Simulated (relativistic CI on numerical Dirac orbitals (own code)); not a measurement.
# Sensitivity of the levels of Ts VII to α and to the nuclear radius

Method of calculation: Dirac-Coulomb-Breit CI, KLI orbitals optimised for each configuration, derivatives by finite differences, unscaled Slater integrals, QED left out (own radial code, finite nucleus).

Configurations in the expansion (outside the closed core [Rn] 5f14): 6d10 7s, 6d9 7s2, 6d10 7p, 6d10 7d, 6d9 7s 6f, 6d9 7s 7p. Double excitations out of closed p, d and f shells are left out; levels of such configurations are missing from the list, as are those of other unlisted configurations, and high levels can miss mixing partners.

With x = (α/α₀)² − 1 an excitation energy changes as ω = ω₀ + qx; K = 2q/ω₀ is the relative enhancement. Terms are leading LS components, so labels can repeat. The field-shift factor is F = δν/δ⟨r²⟩ for the transition from the lowest level.

Lowest level 6d10 7s 2S_1/2.

| Level | ω₀ (cm⁻¹) | q (cm⁻¹) | F (GHz/fm²) |
| --- | --- | --- | --- |
| 6d9 7s2 2D_5/2 | 72064 | -383800 | 3450 |
| 6d10 7p 2P°_1/2 | 110284 | 55560 | -2370 |
| 6d9 7s2 2D_3/2 | 120965 | -348100 | 3570 |
| 6d9 7s 7p 4P°_5/2 | 160852 | -331700 | 1020 |
| 6d9 7s 7p 4F°_7/2 | 175821 | -319800 | 987 |
| 6d9 7s 7p 2F°_5/2 | 179911 | -309900 | 908 |
| 6d9 7s 7p 2P°_3/2 | 180353 | -297800 | 816 |
| 6d9 7s 7p 4F°_3/2 | 212053 | -282300 | 1050 |
| 6d10 7p 2P°_3/2 | 223931 | 236200 | -2780 |
| 6d9 7s 7p 2F°_5/2 | 229621 | -277600 | 997 |
| 6d9 7s 7p 4D°_1/2 | 234706 | -260500 | 1000 |
| 6d9 7s 7p 2P°_3/2 | 235241 | -223400 | 778 |
| 6d9 7s 7p 4F°_9/2 | 278918 | -72240 | 206 |

At this charge configurations can still be misplaced by up to about 7 % of their energy. Levels and lines within the n = 5 or 6 shells can be off by up to 10 % or somewhat more, and those that change n by about 2 %, since core polarisation is missing.

Task: Which transition from the lowest level has the largest |K|?

Result: 6d9 7s2 2D_5/2 at 72064 cm⁻¹, K = -10.7.
